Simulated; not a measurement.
Reactions of CH$_{2}$F$_{4}$Sn, SMILES `[F][SnH2][C](F)(F)F`.

Computed with an electronic-structure code on PBE0-D4/def2-TZVP structures; ΔE is electronic, products minus reactants. CCSD(T)/CBS adds triple-zeta CCSD(T) − MP2 to the extrapolated MP2 energy (def2 sets, frozen cores). This one scheme is used for every species. Functionals use def2-TZVPP. Elements past krypton have def2 core potentials. For Sn outer-core shells are correlated without core-valence functions, which leaves a few kJ/mol of doubt a bond. One conformer a species, not always the lowest.

```tsv
reaction	PBE0-D4 (kJ/mol)	PBE-D4 (kJ/mol)	ωB97M-V (kJ/mol)
`[F][SnH2][C](F)(F)F` + NH₃ → `[NH2][SnH2][F]` + trifluoromethane	-55	-47	-55
`[F][SnH2][C](F)(F)F` + CH₃OH → `C[O][SnH2][F]` + trifluoromethane	-71	-66	-73
`[F][SnH2][C](F)(F)F` + H₂O → `OC(F)(F)F` + `[F][SnH3]`	-32	-19	-32
`[F][SnH2][C](F)(F)F` + CH₃NH₂ → `C[NH][SnH2][F]` + trifluoromethane	-53	-46	-53
`[F][SnH2][C](F)(F)F` + `C=CCO` → `C=CCOC(F)(F)F` + `[F][SnH3]`	-35	-21	-37
`[F][SnH2][C](F)(F)F` + H₂S → `[F][SnH2][SH]` + trifluoromethane	-119	-110	-113
`[F][SnH2][C](F)(F)F` + `OC(F)(F)F` → `[F][SnH2][O]C(F)(F)F` + trifluoromethane	-86	-79	-90
```

**Question.** Give the CCSD(T)/CBS values in the same order. (Estimate.)

**Answer.** The program gave: -61, -82, -20, -63, -29, -120, -97 kJ/mol.

Largest T1 diagnostic: 0.014, for `C[O][SnH2][F]`.

Wall-clock times of runs on species here: PBE0-D4/def2-TZVP vibrational analysis (13 runs), 0.8 to 94 s each. They ran on 2 to 4 threads of various AMD EPYC and Arm Neoverse processors (where recorded), plus one NVIDIA H100 GPU for one of the runs. Some shared hosts and GPUs; development build.
